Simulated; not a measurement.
Results of a calculation; reference values are marked as such.
The nobelium ion No78+, 24 electrons, occupied as [Ar] 3d4 4d2 (not the ground configuration).

Level of theory: Dirac Kohn-Sham, PBE, spin-unpolarised, spherical densities, finite nucleus; open shells are shared between the two j in proportion to 2j + 1; Fermi nuclear charge, rms radius 5.9 fm (estimated from 0.836 A^(1/3) + 0.57 fm) (a radial shooting solver on a logarithmic mesh with Libxc functionals).

Energy parts (Ry):
part                        energy
total                  -59017.4663
kinetic                 80631.6230
electron-nucleus      -145473.6573
Hartree                  6481.6283
exchange-correlation     -657.0603

Orbitals (lengths in bohr, moments of r in powers of bohr; <r^-3> diverges for s and p1/2; r(max) is where P^2 peaks):
orbital  occ.  eigenvalue (Ry)    r(max)  <r^-3>      <r>
1s1/2       2        -11471.04  0.006636       -  0.01162
2s1/2       2        -2609.699   0.04105       -  0.04762
2p1/2       2        -2548.558   0.02823       -  0.03785
2p3/2       4        -2066.930   0.03849   52460  0.04936
3s1/2       2        -984.3559    0.1144       -   0.1208
3p1/2       2        -958.9600    0.1047       -   0.1121
3p3/2       4        -833.9686    0.1234   15180   0.1304
3d3/2     1.6        -798.8740   0.09317    2769   0.1109
3d5/2     2.4        -774.1011   0.09792    1997   0.1161
4d3/2     0.8        -428.8082    0.2357    1129   0.2361
4d5/2     1.2        -419.1850    0.2427   793.6   0.2427

The highest occupied level is 4d5/2 at -5703.3 eV. The electron density at the nucleus is 1.434e+07 e/bohr^3. The density falls to 0.001 e/bohr^3 at r = 0.63 bohr.

The calculation behind this took 0.08 s of wall time on one thread (processor not recorded).
